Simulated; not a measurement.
Results of a calculation; reference values are marked as such.
Db, 105 electrons, occupied as [Rn] 5f14 6d3 7s2 (the NIST ground configuration). Level of theory: Dirac Kohn-Sham, PBE, spin-unpolarised, spherical densities, finite nucleus; open shells fill j = l - 1/2 first; Fermi nuclear charge, rms radius 5.96 fm (estimated from 0.836 A^(1/3) + 0.57 fm) (a radial shooting solver on a logarithmic mesh with Libxc functionals).

X-ray form factor f0, the Fourier transform of the density (f0(0) = 105):

sin(theta)/lambda (1/angstrom)  f0 (electrons)
0.05                                   103.488
0.1                                     99.716
0.15                                    94.986
0.2                                     90.053
0.25                                    85.174
0.3                                     80.438
0.4                                     71.664
0.5                                     64.115
0.6                                     57.829
0.8                                     48.280
1                                       41.449
1.25                                    35.121
1.5                                     30.124
2                                       22.305

The run behind this took 0.21 s of wall time on one thread (processor not recorded).
